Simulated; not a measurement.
Bond length: PBE against PBE0 for 6 species with Si–H bonds (Å; each level at its own relaxed geometries; where no basis is named, def2-TZVP; DFT functionals carry a dispersion term only where D3 is named).

```
species                                                    quantity    PBE
---------------------------------------------------  --------------  -----
H6O3Si2 (SMILES O[Si](O)(O)[SiH3]), singlet          mean Si–H bond  1.497
Cl2H2O2Si2 (SMILES Cl[Si@H]1O[Si@H](Cl)O1), singlet  mean Si–H bond  1.479
F3H3Si3, F[Si@H]1[SiH2][Si]1(F)F (C1), singlet       mean Si–H bond  1.501
FH3Si3, F[SiH]1[SiH]=[SiH]1 (Cs), singlet            mean Si–H bond  1.501
S(SiH3)2, singlet                                    mean Si–H bond  1.494
H4Si4, [SiH3][Si]1=[Si]=[SiH]1 (Cs), singlet         mean Si–H bond  1.498
```

### Question
Predict the sign and size of the difference between PBE and PBE0 for these rows.

### Answer
Over these rows PBE lies above PBE0 in 6 and below it in 0. Mean signed difference +0.011 Å (median +0.011), mean absolute 0.011 Å. Range: +0.009 (H6O3Si2 (SMILES O[Si](O)(O)[SiH3]), singlet) to +0.013 (FH3Si3, F[SiH]1[SiH]=[SiH]1 (Cs), singlet); nearest: H6O3Si2 (SMILES O[Si](O)(O)[SiH3]), singlet; S(SiH3)2, singlet.

| species | quantity | PBE | PBE0 | PBE − PBE0 |
|---|---|---|---|---|
| H6O3Si2 (SMILES O[Si](O)(O)[SiH3]), singlet | mean Si–H bond | 1.497 | 1.488 | +0.009 |
| Cl2H2O2Si2 (SMILES Cl[Si@H]1O[Si@H](Cl)O1), singlet | mean Si–H bond | 1.479 | 1.468 | +0.011 |
| F3H3Si3, F[Si@H]1[SiH2][Si]1(F)F (C1), singlet | mean Si–H bond | 1.501 | 1.490 | +0.011 |
| FH3Si3, F[SiH]1[SiH]=[SiH]1 (Cs), singlet | mean Si–H bond | 1.501 | 1.488 | +0.013 |
| S(SiH3)2, singlet | mean Si–H bond | 1.494 | 1.485 | +0.009 |
| H4Si4, [SiH3][Si]1=[Si]=[SiH]1 (Cs), singlet | mean Si–H bond | 1.498 | 1.487 | +0.011 |

PBE0 is itself an approximate functional, so these are differences between two approximations. How the rows were picked: each rests on the lowest structure that PBE0 found for a species, here main-group singlets alone whose bonds of this kind lie within 0.06 Å of each other, and only if it has the bonds drawn (isomer and cluster sets apart). 67 such values of this class stand on points that pass the checks (modes over 15 cm⁻¹, clear bonding, no singlet with degenerate open orbitals and, where defined, T1 under 0.022 for singlets or 0.03 for open shells and <S²> within 0.1 of the pure value); species with a large T1 in CCSD(T) are not taken. For 65 of them PBE reaches like points (same bonds, angles within 12°, torsions within 30°, angle sums at three-coordinate atoms within 8°) that pass too; the other 2 are left out, so the spread may be understated. These 6, one a species, are a random draw from those not tabulated elsewhere. Differences are taken before rounding.
